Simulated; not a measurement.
Relaxation of [iminoborane]+ (intended: bonds B1–N2, B1–H3, N2–H4; every atom displaced at random, sigma 0.20 A). Method: PBE0-D3(BJ)/def2-TZVP, unrestricted as run.

Input:
```yaml
crystal:
  periodic: [false, false, false]
  atoms:
    - { symbol: B, position_ang: [0.7434, 0.0199, 0.0574] }
    - { symbol: N, position_ang: [-0.7474, -0.0455, -0.062] }
    - { symbol: H, position_ang: [1.54, -0.0323, -0.0969] }
    - { symbol: H, position_ang: [-1.536, 0.058, 0.1015] }
basis:
  gaussian: { orbitals: def2-TZVP }
hamiltonian:
  xc: pbe0
  dispersion: d3bj
total_charge: 1
magnetization:
  spin_polarized: true
  initial_magnetization: 1
relax:
  f_tol: 0.004
  max_steps: 150
  escape_saddle: false
```

Output:

```
[...]
integrals: 0.01 GiB planned
412 factors; their error is unknown
mean field: 0.16 GiB planned
mean field evaluation 1: about -2171.0669 eV, gradient 4.7e1 eV
mean field evaluation 2: about -2139.6961 eV, gradient 8.2e1 eV
mean field evaluation 4: about -2179.7240 eV, gradient 1.7e0 eV
mean field evaluation 8: about -2179.7400 eV, gradient 7.0e-2 eV
mean field evaluation 16: about -2179.7384 eV, gradient 6.6e-3 eV
mean field evaluation 32: about -2179.7385 eV, gradient 1.1e-5 eV
mean field -2179.73849219 eV, -80.1039121081 hartree, gradient 1.1e-6 eV, S^2 0.758474; 2 other end points of the search recorded, 0 dependent functions left out
the calculation of the forces begins
reference -2179.73851110 eV, -80.1039128032 hartree; 7, 6 occupied and 67, 68 virtual orbitals, 412 factors
relax step   1: F+E_penalty+E_count = -2179.76906915 eV  Δ(F+E_penalty+E_count) = +0.000e0 eV  max|allowed force component| = 3.389e1 eV/Å  Δτ_max = 0.0000 Å  (108 SCF iters, accepted)
these checks for a lower state are left out or cut short: starts, cluster_reference, orbital_swaps, neighbouring_geometries, increment
integrals: 0.01 GiB planned
412 factors; their error is unknown
mean field: 0.16 GiB planned
mean field -2185.40450803 eV, -80.3121343495 hartree, gradient 1.5e-7 eV, S^2 0.754497; 0 other end points of the search recorded, 0 dependent functions left out
the calculation of the forces begins
reference -2185.40452843 eV, -80.3121350993 hartree; 7, 6 occupied and 67, 68 virtual orbitals, 412 factors
relax step   2: F+E_penalty+E_count = -2185.43473671 eV  Δ(F+E_penalty+E_count) = -5.666e0 eV  max|allowed force component| = 4.341e0 eV/Å  Δτ_max = 0.1707 Å  (92 SCF iters, accepted)
these checks for a lower state are left out or cut short: starts, cluster_reference, orbital_swaps, neighbouring_geometries, increment
integrals: 0.01 GiB planned
412 factors; their error is unknown
mean field: 0.16 GiB planned
mean field evaluation 64: about -2185.5561 eV, gradient 2.0e-1 eV
mean field -2185.55622821 eV, -80.3177099636 hartree, gradient 3.6e-8 eV, S^2 0.754137; 0 other end points of the search recorded, 0 dependent functions left out
the calculation of the forces begins
reference -2185.55624875 eV, -80.3177107184 hartree; 7, 6 occupied and 67, 68 virtual orbitals, 412 factors
relax step   3: F+E_penalty+E_count = -2185.58642147 eV  Δ(F+E_penalty+E_count) = -1.517e-1 eV  max|allowed force component| = 9.334e-1 eV/Å  Δτ_max = 0.0403 Å  (88 SCF iters, accepted)
these checks for a lower state are left out or cut short: starts, cluster_reference, orbital_swaps, neighbouring_geometries, increment
integrals: 0.01 GiB planned
412 factors; their error is unknown
mean field: 0.16 GiB planned
mean field evaluation 96: about -2185.5800 eV, gradient 3.0e-3 eV
mean field -2185.58001478 eV, -80.3185841040 hartree, gradient 1.1e-11 eV, S^2 0.754514; 0 other end points of the search recorded, 0 dependent functions left out
the calculation of the forces begins
reference -2185.58003533 eV, -80.3185848589 hartree; 7, 6 occupied and 67, 68 virtual orbitals, 412 factors
relax step   4: F+E_penalty+E_count = -2185.61000038 eV  Δ(F+E_penalty+E_count) = -2.358e-2 eV  max|allowed force component| = 1.223e0 eV/Å  Δτ_max = 0.1332 Å  (173 SCF iters, accepted)
these checks for a lower state are left out or cut short: starts, cluster_reference, orbital_swaps, neighbouring_geometries, increment
integrals: 0.01 GiB planned
412 factors; their error is unknown
mean field: 0.16 GiB planned
mean field evaluation 128: about -2185.6047 eV, gradient 2.8e-10 eV
mean field -2185.60470672 eV, -80.3194915159 hartree, gradient 2.8e-10 eV, S^2 0.754067; 0 other end points of the search recorded, 0 dependent functions left out
the calculation of the forces begins
reference -2185.60472687 eV, -80.3194922565 hartree; 7, 6 occupied and 67, 68 virtual orbitals, 412 factors
relax step   5: F+E_penalty+E_count = -2185.63482293 eV  Δ(F+E_penalty+E_count) = -2.482e-2 eV  max|allowed force component| = 4.458e-1 eV/Å  Δτ_max = 0.0359 Å  (124 SCF iters, accepted)
these checks for a lower state are left out or cut short: starts, cluster_reference, orbital_swaps, neighbouring_geometries, increment
integrals: 0.01 GiB planned
412 factors; their error is unknown
mean field: 0.16 GiB planned
mean field -2185.60753307 eV, -80.3195953823 hartree, gradient 1.3e-11 eV, S^2 0.754166; 0 other end points of the search recorded, 0 dependent functions left out
the calculation of the forces begins
reference -2185.60755332 eV, -80.3195961266 hartree; 7, 6 occupied and 67, 68 virtual orbitals, 412 factors
relax step   6: F+E_penalty+E_count = -2185.63761883 eV  Δ(F+E_penalty+E_count) = -2.796e-3 eV  max|allowed force component| = 5.356e-3 eV/Å  Δτ_max = 0.0086 Å  (172 SCF iters, accepted)
these checks for a lower state are left out or cut short: starts, cluster_reference, orbital_swaps, neighbouring_geometries, increment
integrals: 0.01 GiB planned
412 factors; their error is unknown
mean field: 0.16 GiB planned
mean field evaluation 160: about -2185.6075 eV, gradient 1.2e-5 eV
mean field evaluation 192: about -2185.6075 eV, gradient 1.2e-7 eV
mean field -2185.60753968 eV, -80.3195956251 hartree, gradient 2.2e-10 eV, S^2 0.754166; 0 other end points of the search recorded, 0 dependent functions left out
the calculation of the forces begins
reference -2185.60755990 eV, -80.3195963682 hartree; 7, 6 occupied and 67, 68 virtual orbitals, 412 factors
relax step   7: F+E_penalty+E_count = -2185.63762553 eV  Δ(F+E_penalty+E_count) = -6.700e-6 eV  max|allowed force component| = 6.339e-4 eV/Å  Δτ_max = 0.0028 Å  (236 SCF iters, accepted)
integrals: 0.01 GiB planned
412 factors; their error is unknown
mean field: 0.16 GiB planned
mean field evaluation 224: about -2185.6075 eV, gradient 9.2e-2 eV
mean field -2185.60753968 eV, -80.3195956251 hartree, gradient 2.2e-10 eV, S^2 0.754166; 3 other end points of the search recorded, 0 dependent functions left out
the calculation of the forces begins
reference -2185.60755990 eV, -80.3195963682 hartree; 7, 6 occupied and 67, 68 virtual orbitals, 412 factors
Total energy: -2185.63764575 eV, -80.3207020029 hartree
Atom 0 at     0.612002    -0.012231    -0.028601 Å, force     0.000354    -0.000330     0.000328 eV/Å
Atom 1 at    -0.690688     0.014085     0.032584 Å, force     0.000011     0.000214    -0.000634 eV/Å
Atom 2 at     1.783601    -0.035858    -0.083448 Å, force    -0.000216     0.000156    -0.000035 eV/Å
Atom 3 at    -1.704915     0.034104     0.079466 Å, force    -0.000149    -0.000040     0.000340 eV/Å
Dipole moment:     0.055452    -0.001290    -0.002853 e Å
```

Vibrations at the relaxed geometry, end of the output:

```
integrals: 0.01 GiB planned
412 factors; their error is unknown
mean field: 0.16 GiB planned
mean field evaluation 480: about -2185.6027 eV, gradient 1.1e0 eV
mean field -2185.60753605 eV, -80.3195954920 hartree, gradient 7.1e-6 eV, S^2 0.754165; 0 other end points of the search recorded, 0 dependent functions left out
the calculation of the forces begins
reference -2185.60755627 eV, -80.3195962348 hartree; 7, 6 occupied and 67, 68 virtual orbitals, 412 factors
Total energy: -2185.63764547 eV, -80.3207019927 hartree
Atom 0 at     0.612001    -0.012231    -0.028601 Å, force     0.000382    -0.000072     0.001053 eV/Å
Atom 1 at    -0.690688     0.014085     0.032584 Å, force    -0.000034    -0.000189    -0.001688 eV/Å
Atom 2 at     1.783601    -0.035858    -0.083448 Å, force    -0.000225     0.000103    -0.000210 eV/Å
Atom 3 at    -1.704915     0.034104     0.079466 Å, force    -0.000123     0.000159     0.000844 eV/Å
Dipole moment:     0.055454    -0.001275    -0.002801 e Å
Vibrations: 242.60 499.94 688.84 730.54 1606.76 2880.41 3598.29 cm⁻¹, zero-point energy 0.635257 eV
```

Outcome: the intended bonds are there; minimum. This linear structure has bending modes that are not degenerate, as happens for one component of a Π or Δ state; one real determinant describes such a state only in part. The multiplicity was held at 2; other spin states were not compared, and one may lie lower. <S²> = 0.75. Bonds are judged by distance (1.2 times the sum of covalent radii, 1.32 for bridging hydrogen, 1.5 where pieces are held stiffly; atoms across a flat four-ring of two O, N, S or halogen bridges, and doubly bridged s-block atoms, are not joined).
